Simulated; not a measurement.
Cost against result

Saddle point of CH$_{5}$Cl$_{2}$Ga, closed shell (CH₃Cl₂Ga ([CH3][Ga]([Cl])[Cl]) + H₂ → CH₄ClGa ([CH3][GaH][Cl]) + HCl; bonds formed: Ga1–H6, Cl2–H5; bonds broken: Ga1–Cl2, H5–H6), PBE0-D4/def2-TZVP structure:

```tsv
atom	x (Å)	y (Å)	z (Å)
Ga1	0.0508	0.4127	0.4960
Cl2	-1.1516	-1.4926	1.5990
C3	0.0627	0.1173	-1.4256
Cl4	-0.5891	2.1961	1.4943
H5	0.2753	-1.0483	1.7263
H6	1.1718	-0.3824	1.4811
H7	0.7674	0.7996	-1.9028
H8	-0.9350	0.3087	-1.8224
H9	0.3478	-0.9111	-1.6458
```

Barriers are electronic and count from the start structure reached by relaxing down the imaginary mode.

Basis: as named in each row; cores frozen in the correlated methods. Filled d shells of the heavier atoms are correlated. The def2 sets are not built for correlating such inner shells, so the correlated values are less sure here. B3LYP uses VWN-RPA correlation. Extrapolation: Hartree–Fock as exp(−7.88 √X), correlation as X^−2.97.

Times are rough, for one single point on 8 threads of a shared host (Arm Neoverse V1).

The estimate by CCSD(T) at an estimated basis limit (MP2 extrapolated from triple and quadruple zeta, plus CCSD(T) − MP2 in triple zeta) is 1.472 eV.

```json
{"method": "HF", "basis": "STO-3G", "time (s)": "under 1", "barrier (eV)": "2.696", "method less estimate": "1.225"}
{"method": "SPW92", "basis": "def2-SVP", "time (s)": "under 1", "barrier (eV)": "0.777", "method less estimate": "-0.695"}
{"method": "PBE-D4", "basis": "def2-SVP", "time (s)": "under 1", "barrier (eV)": "1.073", "method less estimate": "-0.399"}
{"method": "B3LYP-D4", "basis": "6-31G", "time (s)": "under 1", "barrier (eV)": "1.649", "method less estimate": "0.177"}
{"method": "PBE-D4", "basis": "STO-3G", "time (s)": "under 1", "barrier (eV)": "1.689", "method less estimate": "0.217"}
{"method": "PBE0-D4", "basis": "def2-SVP", "time (s)": "under 1", "barrier (eV)": "1.204", "method less estimate": "-0.268"}
{"method": "SPW92", "basis": "def2-TZVPP", "time (s)": "under 1", "barrier (eV)": "0.841", "method less estimate": "-0.631"}
{"method": "PBE-D4", "basis": "def2-TZVPP", "time (s)": "1", "barrier (eV)": "1.156", "method less estimate": "-0.316"}
{"method": "BLYP-D4", "basis": "def2-TZVPP", "time (s)": "1", "barrier (eV)": "1.320", "method less estimate": "-0.152"}
{"method": "B3LYP-D4", "basis": "def2-TZVPP", "time (s)": "2", "barrier (eV)": "1.398", "method less estimate": "-0.074"}
{"method": "BHLYP-D4", "basis": "def2-TZVPP", "time (s)": "2", "barrier (eV)": "1.551", "method less estimate": "0.080"}
{"method": "PBE0-D4", "basis": "def2-TZVPP", "time (s)": "2", "barrier (eV)": "1.279", "method less estimate": "-0.192"}
{"method": "CAM-B3LYP-D4", "basis": "def2-TZVPP", "time (s)": "2", "barrier (eV)": "1.423", "method less estimate": "-0.048"}
{"method": "r2SCAN-D4", "basis": "def2-TZVPP", "time (s)": "3", "barrier (eV)": "1.257", "method less estimate": "-0.214"}
{"method": "RPA on PBE", "basis": "def2-TZVPP", "time (s)": "3", "barrier (eV)": "1.448", "method less estimate": "-0.024"}
{"method": "wB97M-V", "basis": "def2-SVP", "time (s)": "3", "barrier (eV)": "1.322", "method less estimate": "-0.150"}
{"method": "CCSD(T)", "basis": "def2-SVP", "time (s)": "3", "barrier (eV)": "1.476", "method less estimate": "0.005"}
{"method": "B2PLYP", "basis": "def2-TZVPP", "time (s)": "3", "barrier (eV)": "1.460", "method less estimate": "-0.012"}
{"method": "r2SCAN0-D4", "basis": "def2-TZVPP", "time (s)": "3", "barrier (eV)": "1.351", "method less estimate": "-0.121"}
{"method": "PBE-QIDH", "basis": "def2-TZVPP", "time (s)": "3", "barrier (eV)": "1.410", "method less estimate": "-0.061"}
{"method": "wB97X-V", "basis": "def2-TZVPP", "time (s)": "5", "barrier (eV)": "1.470", "method less estimate": "-0.002"}
{"method": "B97M-V", "basis": "def2-TZVPP", "time (s)": "6", "barrier (eV)": "1.306", "method less estimate": "-0.166"}
{"method": "wB97M-V", "basis": "def2-TZVPP", "time (s)": "6", "barrier (eV)": "1.450", "method less estimate": "-0.021"}
{"method": "MP2", "basis": "def2-QZVPP", "time (s)": "13", "barrier (eV)": "1.486", "method less estimate": "0.015"}
{"method": "CCSD(T)", "basis": "def2-TZVPP", "time (s)": "79", "barrier (eV)": "1.473", "method less estimate": "0.001"}
```

All methods are single points on the PBE0-D4 structures.

T1 diagnostic: at most 0.012.

Labels in which every atom is bracketed show which atoms are joined, not bond orders.
